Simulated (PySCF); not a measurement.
Cartesian coordinates in Å; atom numbers follow the order of the lines, from 1:
```xyz
13

B     0.195   -0.337   -1.480
O     0.190   -0.333    0.159
C    -1.105   -0.467    0.728
C     0.961    0.714    0.732
H    -1.564   -1.346    0.265
H    -1.710    0.427    0.508
H    -1.006   -0.610    1.814
H     0.494    1.689    0.520
H     1.039    0.549    1.817
H     1.950    0.670    0.265
H     1.382   -0.345   -1.760
H    -0.391    0.698   -1.782
H    -0.405   -1.360   -1.763
```

Geometry: PBE0-D3(BJ)/def2-SVP; GIAO shifts from PySCF 2.14, gas phase, non-relativistic, averaged over equivalent atoms.

At KT2/pcSseg-1 (113 basis functions, 28 s wall time on 1 thread of an AMD EPYC, shared host):
```tsv
atoms	δ (ppm)
B1	2.6
O2	20.1
C3/C4	69.2
H5/H6/H7/H8/H9/H10	3.42
H11/H12/H13	3.23
```

δ = σ(ref) − σ, references computed at the same level: BF3·OEt2 for 11B (σref 99.90); H2O for 17O (σref 330.66); 13C (σref 183.22) and 1H (σref 31.18) against TMS.

Problem. Estimate the result of repeating the calculation with PBE0/pcSseg-1.

Solution. 
| atoms | δ at PBE0/pcSseg-1 | change |
| --- | --- | --- |
| B1 | 1.7 | -0.9 |
| O2 | 10.7 | -9.4 |
| C3/C4 | 67.9 | -1.3 |
| H5/H6/H7/H8/H9/H10 | 3.38 | -0.04 |
| H11/H12/H13 | 3.08 | -0.15 |

δ = σ(ref) − σ, references computed at the same level: 11B (100.73 ppm) vs BF3·OEt2; 17O (334.56 ppm) against H2O; 13C (184.41 ppm), 1H (31.27 ppm) vs TMS.

The largest change is at O2 (oxygen bonded to 2 C, B). Cost: 113 basis functions, 28 s wall time on 1 thread of an AMD EPYC, shared host.

Experimental scales use liquid or dissolved standards, which lie at an offset from isolated H2O (liquid H2O: subtract about 36 ppm).
